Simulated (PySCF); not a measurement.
## Two-component Hartree-Fock for Po³⁸⁺ (polonium, charge +38)

Start: [Kr] 4d10. Calculated with PySCF 2.14 in an uncontracted even-tempered set (16 s from 4.3 bohr⁻², ratio 2.8; 14 p from 5.6 bohr⁻², ratio 2.8; 9 d from 5.6 bohr⁻², ratio 2.8; 3 f from 26 bohr⁻², ratio 3): generalised Hartree-Fock with the X2C-1e Hamiltonian and a Gaussian nucleus; one run each with spin-orbit coupling (SO) switched off, then screened by Boettger's factors.

```csv
spinor shell,electrons,"ε, spin-free (eV)","ε, screened SO (eV)",weight of nominal j (screened SO),"rms radius, screened SO (bohr)"
1s1/2,2,-95217.3,-95173.4,1.000,0.0175
2s1/2,2,-18646.5,-18632.8,1.000,0.0707
2p1/2,2,-16162.1,-17946.2,1.000,0.0596
2p3/2,4,-16162.1,-15486.6,1.000,0.0682
3s1/2,2,-5783.9,-5779.7,1.000,0.179
3p1/2,2,-5064.5,-5473.6,1.000,0.171
3p3/2,4,-5064.5,-4906.2,1.000,0.187
3d3/2,4,-4344.3,-4414.5,1.000,0.163
4s1/2,2,-2431.2,-2429.9,1.000,0.371
4p1/2,2,-2167.0,-2290.7,1.000,0.371
4p3/2,4,-2167.0,-2118.2,1.000,0.403
4d3/2,4,-1879.2,-1899.7,1.000,0.391
4d5/2,6,-1879.2,-1864.9,1.000,0.399
```

**Question.** Where does 3d5/2 lie, and what is the 3d spin-orbit splitting (screened SO)?

**Answer.** At -4294.9 eV, 119.60 eV above 3d3/2.

```
   quantity     spin-free   screened SO
E (hartree)  -21339.38703  -21384.14938
        M_J             0             0
       ⟨J²⟩         0.000         0.000
       ⟨L²⟩         0.000         0.149
       ⟨S²⟩         0.000         0.149
```

Breit and QED terms are absent; they matter most for the inner s and p1/2 levels.

Densities and radii are taken from the X2C orbitals without a picture-change correction, which distorts them close to the nucleus.

Without spin-orbit coupling the j labels of p, d and f shells carry no meaning; the spin-free column gives the mean over the occupied spinors of each nl shell.
